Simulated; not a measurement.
Species: the radium ion Ra24+. Configuration: [Kr] 4d10 4f14 5s2 5p2. Method: Dirac Kohn-Sham, relativistic LDA (MacDonald-Vosko exchange, VWN5 correlation), spin-unpolarised, spherical densities, finite nucleus; open shells fill j = l - 1/2 first; Fermi nuclear charge, rms radius 5.7211 fm; computed with a radial shooting solver on a logarithmic mesh with Libxc functionals.

Normalised radial functions P(r) = r R(r) (large component), r in bohr:

r	4p3/2	4d5/2	5p1/2
0.00165	0.0130	0.0001	0.0349
0.002148	0.0210	0.0002	0.0458
0.002797	0.0336	0.0005	0.0605
0.003672	0.0542	0.0011	0.0811
0.004781	0.0849	0.0023	0.1083
0.006225	0.1311	0.0048	0.1447
0.008106	0.1984	0.0098	0.1920
0.01064	0.2953	0.0202	0.2527
0.01385	0.4185	0.0399	0.3205
0.01804	0.5636	0.0769	0.3874
0.02349	0.7066	0.1430	0.4337
0.03083	0.7978	0.2583	0.4252
0.04015	0.7500	0.4311	0.3205
0.05228	0.4811	0.6642	0.0928
0.06808	-0.0368	0.9177	-0.2320
0.08936	-0.6963	1.0867	-0.5373
0.1164	-1.1171	0.9861	-0.5883
0.1515	-0.9154	0.4744	-0.2327
0.1973	0.0198	-0.4097	0.4120
0.2569	1.2184	-1.3294	0.8611
0.3372	1.8963	-1.8098	0.5779
0.4391	1.6516	-1.6029	-0.3728
0.5717	0.9232	-0.9856	-1.2707
0.7444	0.3227	-0.4059	-1.4170
0.9771	0.0606	-0.0973	-0.8562
1.272	0.0058	-0.0128	-0.2879
1.657	0.0002	-0.0007	-0.0481
2.157	0.0000	0.0000	-0.0034

4p3/2: eigenvalue -1406.7 eV, 2 radial nodes at r = 0.0670, 0.196 bohr, <r> = 0.376 bohr, 90 % of the charge inside 0.543 bohr. 4d5/2: eigenvalue -1145.1 eV, 1 radial node at r = 0.176 bohr, <r> = 0.383 bohr, 90 % of the charge inside 0.567 bohr. 5p1/2: eigenvalue -707.48 eV, 3 radial nodes at r = 0.0567, 0.168, 0.400 bohr, <r> = 0.698 bohr, 90 % of the charge inside 0.980 bohr.

The run behind this needed 0.2 s on one thread (processor not recorded).
